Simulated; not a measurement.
Harmonic frequencies (cm⁻¹) at PBE0-D4/def2-TZVP from the program: 74, 120, 268, 417, 515, 570, 635, 698, 735, 876, 1085, 1210, 1968, 3066, 3900.

Each molecule was computed in one conformer, which needn't be the lowest.

Which molecule is it?
A. `[AlH2][O]C=S`
B. `[AlH2]/[N]=C\S`
C. `C1[O][AlH][S]1`
D. `[OH][AlH][CH]=S`

D.

Wall times of runs on species here: PBE0-D4/def2-TZVP vibrational analysis (4 runs), 33 s to 1.8 min each. They ran on 2 threads of various AMD EPYC and Arm Neoverse processors. Shared hosts; development build.
